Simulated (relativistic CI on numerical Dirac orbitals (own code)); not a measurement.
# Radial parameters of Md LXXXII

Calculated at this level of theory: Dirac-Coulomb-Breit CI, separate exchange-only KLI orbitals for each configuration, model QED, unscaled Slater integrals (own radial code, finite nucleus).

Slater integrals F^k, G^k are unscaled and averaged over j, outside the closed core [Ne]; ζ comes from projecting the Hamiltonian with its Breit term on Σ l·s of the shell.

- 3s2 3p6 3d2: F^2(3d,3d) = 898440, F^4(3d,3d) = 580900, ζ(3d) = 1.0386e+06 cm⁻¹; <r>(3d) = 0.1138, <r^2>(3d) = 0.01499 (bohr units).
- 3s2 3p5 3d3: ζ(3p) = 8.7201e+06, F^2(3d,3d) = 897810, F^4(3d,3d) = 580470, F^2(3p,3d) = 778380, G^1(3p,3d) = 821980, G^3(3p,3d) = 548590, ζ(3d) = 1.0335e+06 cm⁻¹; <r>(3p) = 0.1247, <r^2>(3p) = 0.01821, <r>(3d) = 0.1139, <r^2>(3d) = 0.01501 (bohr units).
- 3s 3p6 3d3: F^2(3d,3d) = 897690, F^4(3d,3d) = 580390, G^2(3s,3d) = 679420, ζ(3d) = 1.0373e+06 cm⁻¹; <r>(3s) = 0.1217, <r^2>(3s) = 0.0171, <r>(3d) = 0.1139, <r^2>(3d) = 0.01501 (bohr units).

Q: Give the Racah parameters of the d shell in 3s2 3p6 3d2.

A: B = F²/49 − 5F⁴/441 = 11749 cm⁻¹ and C = 35F⁴/441 = 46103 cm⁻¹.

Averages of the first 10 configurations, taken without configuration mixing, which lowers the lowest level and can move excited configurations by several eV; other configurations of the list can lie among them:

```json
{"Configuration": "3s2 3p6 3d2", "Parity": "even", "States": "45", "Average energy above the lowest level (eV)": "395.7"}
{"Configuration": "3s2 3p5 3d3", "Parity": "odd", "States": "720", "Average energy above the lowest level (eV)": "1560.3"}
{"Configuration": "3s 3p6 3d3", "Parity": "even", "States": "240", "Average energy above the lowest level (eV)": "3015.7"}
{"Configuration": "3s2 3p6 3d 4s", "Parity": "even", "States": "20", "Average energy above the lowest level (eV)": "4410.7"}
{"Configuration": "3s2 3p6 3d 4p", "Parity": "odd", "States": "60", "Average energy above the lowest level (eV)": "4974.7"}
{"Configuration": "3s2 3p6 3d 4d", "Parity": "even", "States": "100", "Average energy above the lowest level (eV)": "5445.3"}
{"Configuration": "3s2 3p5 3d2 4s", "Parity": "odd", "States": "540", "Average energy above the lowest level (eV)": "5561.2"}
{"Configuration": "3s2 3p6 3d 4f", "Parity": "odd", "States": "140", "Average energy above the lowest level (eV)": "5686.1"}
{"Configuration": "3s2 3p5 3d2 4p", "Parity": "even", "States": "1620", "Average energy above the lowest level (eV)": "6125.7"}
{"Configuration": "3s2 3p6 4s2", "Parity": "even", "States": "1", "Average energy above the lowest level (eV)": "8482.8"}
```

The calculation behind this took 0.94 s of wall time on one thread of Arm Neoverse V2. The host was shared with other jobs.
